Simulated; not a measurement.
The numbers below are computed, except where a source is named.
All-electron atom: Sb4+ in [Kr] 4d10 5s1 (the NIST ground configuration). Code: a radial shooting solver on a logarithmic mesh with Libxc functionals. Model: Dirac Kohn-Sham, PBEsol, spin-unpolarised, spherical densities, finite nucleus; Fermi nuclear charge, rms radius 4.6802 fm.

Spin-orbit splittings of the eigenvalues, e(l+1/2) - e(l-1/2), with zeta = 2 splitting/(2l+1) and mean radii in bohr:

shell  occ.  splitting (eV)  zeta (eV)  <r> j=l-1/2  <r> j=l+1/2
2p        6           251.6      167.8       0.1033       0.1088
3p        6           46.43      30.95       0.3210       0.3323
3d       10           9.654      3.862       0.3034       0.3070
4p        6           8.646      5.764       0.8308       0.8597
4d       10           1.278     0.5111        1.005        1.017
5p        0           1.218     0.8120        2.185        2.248

Cost: the calculation behind this took 0.09 s of wall time on one thread (processor not recorded).
